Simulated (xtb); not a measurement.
C6H6O, SMILES C#CC1=C(CO1)C. All values are semi-empirical tight-binding results from xtb (GFN2-xTB unless named), good for trends rather than for accurate numbers. The structure is a stationary point at GFN2-xTB. The structure was generated by enumeration, and PubChem lists no compound with its InChIKey, so it may never have been made.

Optimised geometry:

```xyz
13

C      2.8513    -0.3242    -0.0195
C      1.6791    -0.0588    -0.0056
C      0.3170     0.2599     0.0088
C     -0.8675    -0.3863    -0.0123
C     -1.3697    -1.7774    -0.0582
C     -1.5278     0.9652     0.0367
O     -0.2129     1.5533     0.0556
H      3.8714    -0.5683    -0.0303
H     -1.0533    -2.3321     0.8258
H     -2.4563    -1.7778    -0.1017
H     -0.9808    -2.2992    -0.9327
H     -2.0853     1.2085     0.9418
H     -2.0869     1.2715    -0.8481
```

The geometry has at least one imaginary mode, so it is a saddle point at that level.

### Question
Estimate the properties. (Estimate from the structure and the level; the computed values follow.)

### Answer

```yaml
orbital_gap: 3.62 eV
dipole_moment: 2.13 D
static polarisability (D4 model): 67.7 bohr³
solvation energy, GFN2-xTB/ALPB(water): -2.5 kcal/mol
solvation energy, GFN2-xTB/ALPB(benzene): -6.5 kcal/mol
```

### Question
Give the IR lines (harmonic; lines under 4 % of the strongest left out, lines within 3 cm⁻¹ merged). (An estimate is asked for; the answer gives what the named calculation found.)

### Answer
ν (cm⁻¹): 347 (w), 656 (m), 675 (w), 959 (m), 1018 (w), 1073 (w), 1089 (s), 1230 (vs), 1314 (w), 1401 (w), 1708 (w), 2971 (m), 2985 (m), 3005 (m), 3041 (m), 3396 (w) (against the strongest line: vs over 80 %, s over 45 %, m over 15 %, w over 4 %, vw less). 1 imaginary mode(s) remain.

Computed atomic charges and the Wiberg bond orders between heavy atoms:
charges (e) C1 -0.09, C2 -0.02, C3 0.14, C4 -0.04, C5 -0.11, C6 0.08, O7 -0.31, H8 0.09, H9 0.05, H10 0.05, H11 0.05, H12 0.05, H13 0.05. Bond orders C1–C2 2.81, C2–C3 1.13, C3–C4 1.66, C4–C5 1.04, C4–C6 1.01, C3–O7 1.00, C6–O7 0.97.
